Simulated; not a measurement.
The numbers below are computed, except where a source is named.
Question: The table gives one normalised radial function P(r) = r R(r) of Cf in [Rn] 5f10 7s2 (r in bohr). Level of theory: scalar-relativistic Kohn-Sham, PBEsol, spin-unpolarised, spherical densities, point nucleus (a radial shooting solver on a logarithmic mesh with Libxc functionals).

r	P
0.003279	0.0455
0.004588	0.0751
0.006472	0.1225
0.009057	0.1907
0.01267	0.2811
0.01774	0.3800
0.02502	0.4449
0.03501	0.3904
0.04899	0.1335
0.06855	-0.2972
0.09592	-0.6075
0.1353	-0.3294
0.1893	0.4869
0.2649	0.8512
0.3708	-0.0339
0.523	-1.2719
0.7318	-1.3635
1.024	-0.6448
1.433	-0.1446
2.005	-0.0139
2.829	-0.0004
3.958	0.0000
5.539	0.0000
7.751	0.0000
10.93	0.0000
15.3	0.0000
21.41	0.0000

Which n and l does it have? It may be an empty orbital.

Answer: n = 5, l = 1: the number of nodes gives n - l - 1 = 3, the rise at small r (about r^(l+1), flatter next to the nucleus through relativity) gives l, and the extent must fit the shell. The curve is that of 5p. 5p: eigenvalue -262.12 eV, 3 radial nodes at r = 0.0548, 0.157, 0.368 bohr, <r> = 0.667 bohr, 90 % of the charge inside 0.947 bohr.

Cost: the calculation behind this took 0.22 s (wall time) on one thread (processor not recorded).
